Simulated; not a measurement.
A set of 12 reactions (substitution), with CCSD(T)/CBS values in kJ/mol:

```json
{"reaction": "`C=C(C)CCC` + `CCO` → `CCCOCC` + `C=CC`", "ΔE": "44.3"}
{"reaction": "`FCOC[SiH3]` + `[OH][SnH3]` → `[SiH3]C[O][SnH3]` + `OCF`", "ΔE": "7.0"}
{"reaction": "`CSC(C)(C)C` + `C#C[SeH]` → `C#C[Se]C` + `CSC(C)C`", "ΔE": "3.7"}
{"reaction": "`CC(C)B(F)F` + `BNC(C)C` → `BN(C(C)C)C(C)C` + `FBF`", "ΔE": "57.4"}
{"reaction": "`N[CH2][Ga]([NH2])[OH]` + `N[SiH3]` → `NCN[SiH3]` + `[NH2][GaH][OH]`", "ΔE": "30.6"}
{"reaction": "`[SiH3]/N=C\\S` + H₂Se → `[SiH3]/N=C\\[SeH]` + H₂S", "ΔE": "-1.8"}
{"reaction": "`CC=C=CCl` + `CB(O)S` → `CSB(C)O` + `C=C=CCl`", "ΔE": "21.1"}
{"reaction": "`CC#CC#CC` + `C=N` → `C=NC#CC` + `C#CC`", "ΔE": "56.5"}
{"reaction": "`[CH3][In]([Cl])[Cl]` + `O[SiH](F)[SeH]` → `C[Se][SiH](O)F` + `[Cl][InH][Cl]`", "ΔE": "45.5"}
{"reaction": "`CC[O][Al]([F])[F]` + `[CH3][Nb](=[NH])([NH2])[F]` → `C[N]=[Nb]([CH3])([NH2])[F]` + `C[O][Al]([F])[F]`", "ΔE": "24.6"}
{"reaction": "`C=C[Si](N)(O)O` + `OB(O)O` → `C=COB(O)O` + `N[SiH](O)O`", "ΔE": "74.4"}
{"reaction": "`[CH3][Sn-]1[O]C(C(F)(F)F)=CC(C(F)(F)F)=[O+]1` + `[OH][Ga]([F])[Cl]` → `FC(F)(F)C1=CC(C(F)(F)F)=[O+][Ga-]([F])([Cl])[O]1` + `[CH3][Sn][OH]`", "ΔE": "-7.0"}
```

Program: an electronic-structure code. Geometries: PBE0-D4/def2-TZVP. ΔE: electronic, gas phase. CCSD(T)/CBS adds triple-zeta CCSD(T) − MP2 to the extrapolated MP2 energy (def2 sets, frozen cores). This one scheme is used for every species. Double bonds are as drawn, so ΔE can hold a change between cis and trans. Functionals use def2-TZVPP. B3LYP here is the variant with VWN-RPA as its local correlation; programs differ in this. Elements past krypton have def2 core potentials. For Ga, In, Nb, Se, Sn outer-core shells are correlated without core-valence functions, which leaves a few kJ/mol of doubt a bond. Scalar relativity is left out up to krypton. Each species was taken in one conformer, which may not be the lowest.

(1) Give the mean, mean absolute and largest difference (level minus CCSD(T)/CBS, kJ/mol) for: PBE-D4, r2SCAN-D4, B3LYP-D4, B2PLYP, PBE, r2SCAN, MP2/def2-TZVPP, SCS-MP2/def2-TZVPP, CCSD/def2-TZVPP, CCSD(T)/def2-TZVPP, MP2/def2-QZVPP, SCS-MP2/def2-QZVPP, MP2/CBS(def2), CCSD/CBS(def2). (Best estimate.)

The largest T1 diagnostic in the set is 0.020, for `[CH3][Nb](=[NH])([NH2])[F]` (customary mark 0.02).

CCSD(T)/CBS is a level of theory with its own doubt, and the functionals carry their triple-zeta basis error, so these figures describe this set and don't rank the functionals.

Answers

(1) The program gave:
| level | mean | mean absolute | largest |
| --- | --- | --- | --- |
| PBE-D4 | -1.6 | 3.7 | -9.7 |
| r2SCAN-D4 | -0.7 | 3.8 | 9.3 |
| B3LYP-D4 | -2.6 | 3.5 | -7.9 |
| B2PLYP | -1.6 | 4.4 | 10.6 |
| PBE | -1.3 | 5.6 | 17.1 |
| r2SCAN | -0.6 | 4.4 | 13.6 |
| MP2/def2-TZVPP | 0.1 | 3.3 | -10.0 |
| SCS-MP2/def2-TZVPP | -1.8 | 2.8 | -9.7 |
| CCSD/def2-TZVPP | -1.5 | 2.6 | -9.6 |
| CCSD(T)/def2-TZVPP | -1.5 | 2.1 | -7.6 |
| MP2/def2-QZVPP | 0.9 | 3.5 | -9.0 |
| SCS-MP2/def2-QZVPP | -0.9 | 2.2 | -8.5 |
| MP2/CBS(def2) | 1.6 | 3.8 | -8.2 |
| CCSD/CBS(def2) | 0.0 | 1.3 | 5.5 |

Wall times of runs on species here (3 to 24 atoms): PBE-D4/def2-TZVPP single point (48 runs), 0.2 to 27 s each on 2 to 11 threads, plus one NVIDIA H100 GPU for 8 of the runs; r2SCAN-D4/def2-TZVPP single point (48 runs), 0.45 to 28 s each on 2 to 11 threads, plus one NVIDIA H100 GPU for 8 of the runs; B3LYP-D4/def2-TZVPP single point (48 runs), 0.25 to 21 s each on 2 to 11 threads, plus one NVIDIA H100 GPU for 8 of the runs; MP2/def2-QZVPP single point (38 runs), 4.3 to 59 s each on 2 to 11 threads, plus one NVIDIA H100 GPU for 8 of the runs; PBE0-D4/def2-TZVP relaxation (48 runs), 0.6 s to 4.8 min each on 2 to 11 threads, plus one NVIDIA H100 GPU for 8 of the runs; PBE0-D4/def2-TZVP vibrational analysis (34 runs), 2.9 s to 6.1 min each on 2 to 4 threads, plus one NVIDIA H100 GPU for one of the runs. They ran on various AMD EPYC, Arm Neoverse and Intel Xeon processors (where recorded). Some hosts and some GPUs were shared, so the times are rough. The program was a development build.
